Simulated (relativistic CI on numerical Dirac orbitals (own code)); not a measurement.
# Electric-dipole lines of Ds101+

Computed by Dirac-Coulomb-Breit CI, orbitals from a KLI potential per configuration, model QED, unscaled Slater integrals (own radial code, finite nucleus).

Configuration list (outside the closed core 1s2): 2s²2p⁵, 2s2p⁶, 2s²2p⁴3s, 2s²2p⁴3p, 2s²2p⁴3d, 2p⁶3s, 2s2p⁵3s, 2p⁶3p, 2p⁶3d, 2s²2p⁴4s, 2s2p⁵3p, 2s²2p⁴4p, 2s²2p³3s², 2s²2p⁴4d, 2s²2p⁴4f, 2s2p⁵3d, 2s²2p³3s3p, 2s²2p⁴5s, 2s²2p³3s3d, 2s²2p⁴5p, 2s²2p³3p², 2s²2p⁴5d, 2s²2p⁴5f, 2s²2p⁴5g, 2s²2p³3p3d, 2s²2p³3d², 2s2p⁴3s², 2s2p⁵4s, 2s2p⁵4p, 2s2p⁴3s3p, 2s2p⁵4d, 2s2p⁵4f, 2s2p⁴3s3d, 2s2p⁴3p², 2s2p⁴3p3d, 2s2p⁵5s. Levels of other configurations are missing.

```
λ vac (nm)                  Lower                   Upper   A (s⁻¹)  log gf  S velocity/length
   0.03954      2s²2p⁵ ²P°3/2 [1]     2s²2p⁴3d ²D3/2 [91]  1.00e+16   -0.03               1.00
   0.03955      2s²2p⁵ ²P°3/2 [1]     2s²2p⁴3d ²F5/2 [90]  7.12e+15    0.00               1.00
   0.05642      2s²2p⁵ ²P°1/2 [2]    2s²2p⁴3d ²P1/2 [107]  1.48e+16    0.15               1.00
   0.05643      2s²2p⁵ ²P°1/2 [2]    2s²2p⁴3d ²D3/2 [106]  1.48e+16    0.45               1.00
   0.05643      2s²2p⁵ ²P°3/2 [1]     2s²2p⁴3d ²D5/2 [25]  4.60e+15    0.12               1.00
   0.05645        2s2p⁶ ²S1/2 [3]    2s2p⁵3d ²P°3/2 [165]  1.04e+16    0.30               0.99
   0.05662      2s²2p⁵ ²P°3/2 [1]     2s²2p⁴3d ²P3/2 [24]  1.03e+16    0.30               1.00
   0.05663      2s²2p⁵ ²P°3/2 [1]     2s²2p⁴3d ²D5/2 [23]  9.47e+15    0.44               1.00
   0.05676        2s2p⁶ ²S1/2 [3]    2s2p⁵3d ²P°1/2 [162]  1.48e+16    0.16               0.99
   0.05685        2s2p⁶ ²S1/2 [3]    2s2p⁵3d ²D°3/2 [161]  4.67e+15   -0.04               0.99
   0.06904      2s²2p⁵ ²P°3/2 [1]      2s²2p⁴3s ²P3/2 [5]  1.94e+15   -0.26               0.99
   0.11425      2s²2p⁵ ²P°3/2 [1]         2s2p⁶ ²S1/2 [3]  1.52e+15   -0.23               1.00
   0.11511     2s²2p⁴3s ⁴P5/2 [4]     2s2p⁵3s ⁴P°5/2 [49]  6.57e+14   -0.11               1.02
   0.15907   2s²2p⁴3p ⁴D°7/2 [10]     2s²2p⁴4d ⁴F9/2 [52]  7.42e+14    0.45               1.00
   0.15910   2s²2p⁴3p ²D°5/2 [11]     2s²2p⁴4d ²F7/2 [53]  5.73e+14    0.24               1.00
   0.15940   2s²2p⁴3p ²P°3/2 [14]     2s²2p⁴4d ²D5/2 [66]  6.35e+14    0.16               1.00
   0.16313    2s²2p⁴3d ²F7/2 [15]    2s²2p⁴4f ²G°9/2 [58]  1.51e+15    0.78               1.00
   0.16319    2s²2p⁴3d ²D3/2 [19]    2s²2p⁴4f ²F°5/2 [72]  1.32e+15    0.50               0.99
   0.16321    2s²2p⁴3d ⁴D5/2 [16]    2s²2p⁴4f ²G°7/2 [59]  1.15e+15    0.56               1.00
   0.16323    2s²2p⁴3d ⁴D3/2 [17]    2s²2p⁴4f ²F°5/2 [60]  8.38e+14    0.30               1.00
   0.17310    2s²2p⁴3d ⁴F9/2 [20]   2s²2p⁴4f ⁴G°11/2 [67]  1.50e+15    0.91               1.00
   0.17311    2s²2p⁴3d ²F7/2 [21]    2s²2p⁴4f ²G°9/2 [68]  1.31e+15    0.77               1.00
   0.17357    2s²2p⁴3d ²D5/2 [25]    2s²2p⁴4f ²F°7/2 [73]  1.48e+15    0.73               0.99
   0.17453    2s²2p⁴3d ²D5/2 [23]    2s²2p⁴4f ²F°7/2 [69]  1.13e+15    0.61               0.99
   0.17455    2s²2p⁴3d ²P3/2 [24]    2s²2p⁴4f ²F°5/2 [71]  8.96e+14    0.39               0.99
   0.20002   2s²2p⁴3p ⁴D°7/2 [10]     2s²2p⁴4s ⁴P5/2 [26]  3.24e+14    0.07               1.01
   0.35109    2s²2p⁴4d ²F7/2 [44]   2s²2p⁴5f ²G°9/2 [131]  2.65e+14    0.69               1.00
   0.36998    2s²2p⁴4d ⁴F9/2 [52]  2s²2p⁴5f ⁴G°11/2 [135]  2.79e+14    0.84               1.00
   0.37003    2s²2p⁴4d ²F7/2 [53]   2s²2p⁴5f ²G°9/2 [136]  2.43e+14    0.70               1.00
   0.37446   2s²2p⁴4f ²G°9/2 [58]   2s²2p⁴5g ²H11/2 [140]  4.58e+14    1.06               1.00
   0.37460   2s²2p⁴4f ²G°7/2 [59]    2s²2p⁴5g ²H9/2 [141]  3.99e+14    0.92               1.00
   0.37472   2s²2p⁴4f ²F°5/2 [72]    2s²2p⁴5g ²G7/2 [156]  4.17e+14    0.85               1.00
   0.37473   2s²2p⁴4f ²F°5/2 [60]    2s²2p⁴5g ²G7/2 [142]  3.50e+14    0.77               1.00
   0.38309  2s²2p⁴4f ⁴G°11/2 [67]   2s²2p⁴5g ⁴H13/2 [146]  4.60e+14    1.15               1.00
   0.38316   2s²2p⁴4f ²G°9/2 [68]   2s²2p⁴5g ²H11/2 [147]  4.23e+14    1.05               1.00
   0.38333   2s²2p⁴4f ²F°7/2 [73]    2s²2p⁴5g ²G9/2 [157]  4.59e+14    1.01               1.00
   0.38350   2s²2p⁴4f ²F°7/2 [69]    2s²2p⁴5g ²G9/2 [148]  3.93e+14    0.94               1.00
   0.38356   2s²2p⁴4f ²F°5/2 [71]    2s²2p⁴5g ²F7/2 [149]  3.43e+14    0.78               1.00
   0.38925     2s²2p⁴3s ²P3/2 [5]    2s²2p⁴3p ²P°3/2 [13]  8.96e+13   -0.09               0.98
   0.39589     2s²2p⁴3s ²S1/2 [6]    2s²2p⁴3p ²P°3/2 [14]  1.06e+14    0.00               1.00
   0.39794     2s²2p⁴3s ⁴P5/2 [4]    2s²2p⁴3p ²D°5/2 [11]  6.22e+13   -0.05               1.01
   0.39815     2s²2p⁴3s ⁴P5/2 [4]    2s²2p⁴3p ⁴D°7/2 [10]  1.17e+14    0.35               1.02
   0.40037    2s²2p⁴3p ²D°5/2 [7]     2s²2p⁴3d ²F7/2 [15]  8.49e+13    0.21               1.01
   0.97559    2s²2p⁴4s ⁴P5/2 [26]    2s²2p⁴4p ⁴D°7/2 [41]  2.78e+13    0.50               1.02
   0.98476   2s²2p⁴4p ²D°5/2 [28]     2s²2p⁴4d ²F7/2 [44]  2.45e+13    0.46               1.02
```

Terms are leading LS components. Brackets give the number of a level in order of energy, since labels repeat. The list gives strong lines, with weight on those to low levels, among the lowest 179 of 1520 levels, so that lines to higher ones, which can be the strongest, are missing. Levels whose partners in the same complex of configurations lie outside the list can be far off, and so can their lines. Rates are taken at the computed energies, electric ones in the length gauge. A velocity-to-length ratio far from 1 marks an uncertain rate.

At this charge energies of transitions that change n are usually good to better than 1 %, and those within a shell (Δn = 0) to a few per cent.

LS names give the leading component of a level, which can be under half, so a name can repeat, a term be missing and a line seem to break the LS rules.

Cost: the run behind this took 2.4 s of wall time on one thread (processor not recorded).
